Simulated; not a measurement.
Task: Species: Ds36+. Configuration: [Xe] 4f14 5d6. Calculated with a radial shooting solver on a logarithmic mesh with Libxc functionals: scalar-relativistic Kohn-Sham, PBEsol, spin-polarised, spherical densities, finite nucleus; open shells are filled with parallel spins first (spin-orbit coupling, left out, can overturn this in heavy ions); Fermi nuclear charge, rms radius 6.05 fm (estimated from 0.836 A^(1/3) + 0.57 fm). Some entries of the table are withheld. Estimate them.

orbital,occ.,eigenvalue (eV),<r> (bohr)
1s up,1,-184028.7,0.01016
1s down,1,-184028.7,0.01016
2s up,1,-38055.18,0.04263
2s down,1,-38053.44,0.04263
2p up,3,-29253.05,0.04256
2p down,3,-29251.41,0.04256
3s up,1,-10988.22,0.1110
3s down,1,-10987.30,0.1110
3p up,3,-8630.924,0.1200
3p down,3,-8629.972,0.1200
3d up,5,-7144.994,0.1106
3d down,5,-7143.566,0.1106
4s up,1,-3895.393,0.2359
4s down,1,-3893.717,0.2359
4p up,3,-3124.962,0.2626
4p down,3,-3123.422,0.2626
4d up,5,-2556.275,0.2700
4d down,5,-2554.450,0.2699
4f up,7,-2026.669,0.2550
4f down,7,-2024.860,0.2548
5s up,1,-1757.067,0.4516
5s down,1,-1750.608,0.4508
5p up,3,-1479.348,0.5055
5p down,3,-1471.736,0.5050
5d up,5,-1251.562,0.5435
5d down,1,-1243.723,0.5434
5f up,0,(1),(2)
5f down,0,(3),(4)
6s up,0,(5),0.7626
6s down,0,(6),0.7649
6p up,0,-869.2261,0.8438
6p down,0,-865.1763,0.8462

Result: 
(1) 5f up eigenvalue (eV): -1035.778
(2) 5f up <r> (bohr): 0.5717
(3) 5f down eigenvalue (eV): -1028.260
(4) 5f down <r> (bohr): 0.5720
(5) 6s up eigenvalue (eV): -993.5377
(6) 6s down eigenvalue (eV): -988.4731

Cost: the calculation behind this took 0.51 s of wall time on one thread (processor not recorded).
